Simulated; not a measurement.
C11H13AuN2 (`Cn1ccn(C)[c+]1[Au-][c]1ccccc1`), relaxed with RKS PBE0-D4/def2-TZVP in the Gaussian-basis code of the program from a GFN2-xTB geometry. The force threshold is 0.005 eV/Å; the program also tests the step.

Charge 0, multiplicity 1. Au: def2 effective core potential.

Start:

```xyz
27

C    -1.147   -2.974    1.026
N    -1.951   -2.165    0.156
C    -3.193   -2.518   -0.298
C    -3.620   -1.507   -1.092
N    -2.625   -0.567   -1.101
C    -2.687    0.671   -1.825
C    -1.593   -0.963   -0.334
Au    0.138    0.063    0.028
C     1.841    1.090    0.383
C     2.004    2.431    0.015
C     3.167    3.145    0.247
C     4.241    2.537    0.872
C     4.126    1.213    1.256
C     2.954    0.519    1.013
H    -1.679   -3.176    1.957
H    -0.902   -3.923    0.546
H    -0.227   -2.433    1.245
H    -3.664   -3.440   -0.027
H    -4.532   -1.386   -1.639
H    -2.876    0.482   -2.883
H    -3.482    1.306   -1.430
H    -1.731    1.182   -1.712
H     1.186    2.946   -0.478
H     3.236    4.181   -0.061
H     5.154    3.087    1.057
H     4.955    0.719    1.748
H     2.906   -0.518    1.331
```

Task: How much energy does the relaxation release, and in how many steps? (An estimate is asked.)

Result: the program gave: 2.67 kJ/mol, in 73 steps, 12 of them rejected.

Task: Which bonds change most? (An estimate is asked.)

Result: the program gave: Au8–C9 from 2.020 to 2.034 Å; C1–N2 from 1.435 to 1.445 Å; N5–C6 from 1.435 to 1.445 Å; C4–H19 from 1.070 to 1.077 Å.

Task: Give the relaxed structure. (An estimate is asked.)

Result: Computed: 
```xyz
27

C    -1.480   -2.556    1.544
N    -2.106   -1.984    0.374
C    -3.291   -2.421   -0.167
C    -3.536   -1.639   -1.240
N    -2.492   -0.749   -1.321
C    -2.363    0.272   -2.335
C    -1.598   -0.949   -0.329
Au    0.133    0.080    0.028
C     1.854    1.103    0.382
C     1.853    2.363    0.995
C     3.026    3.066    1.240
C     4.251    2.527    0.876
C     4.286    1.281    0.267
C     3.108    0.587    0.027
H    -2.145   -2.478    2.405
H    -1.234   -3.604    1.368
H    -0.566   -1.997    1.740
H    -3.854   -3.239    0.250
H    -4.353   -1.642   -1.941
H    -2.327   -0.182   -3.327
H    -3.203    0.966   -2.283
H    -1.436    0.811   -2.151
H     0.911    2.814    1.294
H     2.983    4.040    1.718
H     5.169    3.072    1.065
H     5.238    0.847   -0.024
H     3.171   -0.385   -0.452
```

Wall time of a run on this molecule (27 atoms): PBE0-D4/def2-TZVP relaxation, 1.7 min. It ran on one NVIDIA H100 GPU, with 11 threads (processor not recorded). The program was a development build.
